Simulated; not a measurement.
`[NH2][Zn][OH]` + SiH₄ → `[OH][Zn][SiH3]` + NH₃ at 700 K and 1 bar (formal exchange of groups at a Zn–N bond).

Calculated with an electronic-structure code (gas phase, PBE0-D4/def2-TZVP geometries, no zero-point term in ΔE). CCSD(T)/CBS is the MP2 limit (def2-TZVPP, def2-QZVPP) plus CCSD(T) − MP2 in def2-TZVPP, frozen cores. This one scheme is used for every species. Scalar relativity is left out up to krypton. Each species was taken in one conformer, which may not be the lowest.

| species | CCSD(T)/CBS energy (Eh) | H − E (kJ/mol) | S (J/(mol·K)) |
| --- | --- | --- | --- |
| `[NH2][Zn][OH]` | -1910.09198 | 151.4 | 370.3 |
| SiH₄ | -291.46306 | 115.5 | 252.9 |
| `[OH][Zn][SiH3]` | -2145.05450 | 159.1 | 427.9 |
| NH₃ | -56.50880 | 116.9 | 226.5 |

H − E and S are ideal-gas, rigid-rotor, harmonic terms from PBE0-D4/def2-TZVP, for one conformer and one mirror image of each species. 1 Eh = 2625.50 kJ/mol, R = 8.31446 J/(mol·K).

Question: By hand: ΔE, ΔH, ΔS and ΔG.

Answer: ΔE = (-2145.05450) + (-56.50880) − (-1910.09198) − (-291.46306) = -0.00826 Eh = -21.7 kJ/mol. Δ(H − E) = 159.1 + 116.9 − 151.4 − 115.5 = 9.1, so ΔH = -12.6 kJ/mol. ΔS = 427.9 + 226.5 − 370.3 − 252.9 = 31.2 J/(mol·K). ΔG = -12.6 − 700 × (31.2)/1000 = -34.4 kJ/mol.

Question: By hand: the equilibrium constant, and the temperature at which ΔG would vanish if ΔH and ΔS stayed fixed.

Answer: log₁₀ K = −ΔG/(RT ln 10) = 2.6. ΔH and −TΔS have one sign here, so there is no such temperature.

TΔS isn't small against ΔH here. A doubt of 5 kJ/mol in ΔE shifts log₁₀ K by 0.4 here. Other conformers and mirror images would add mixing entropy, several J/(mol·K) or more a flexible species. Modes under 60 cm⁻¹, often nearly free rotors, make the harmonic entropy too high. These are equilibria of isolated gas molecules and say nothing of rates. Largest T1 diagnostic: 0.017 (customary marks: 0.02 for closed shells, 0.045 for open ones).

Wall times of runs on species here (4 to 7 atoms): CCSD(T)/def2-TZVPP single point (2 runs), 1 to 1.6 s each on 2 threads; PBE0-D4/def2-TZVPP single point (4 runs), 0.45 to 4.7 s each on 2 to 4 threads; CCSD(T)/def2-QZVPP single point (2 runs), 10 to 12 s each on 2 threads; PBE0-D4/def2-TZVP relaxation (4 runs), 2 to 51 s each on 2 to 4 threads; PBE0-D4/def2-TZVP vibrational analysis (4 runs), 7.5 s to 2.5 min each on 2 to 4 threads. They ran on AMD EPYC 7R13 or AMD EPYC 7R43 (where recorded). Some hosts were shared with other jobs. The program was a development build.
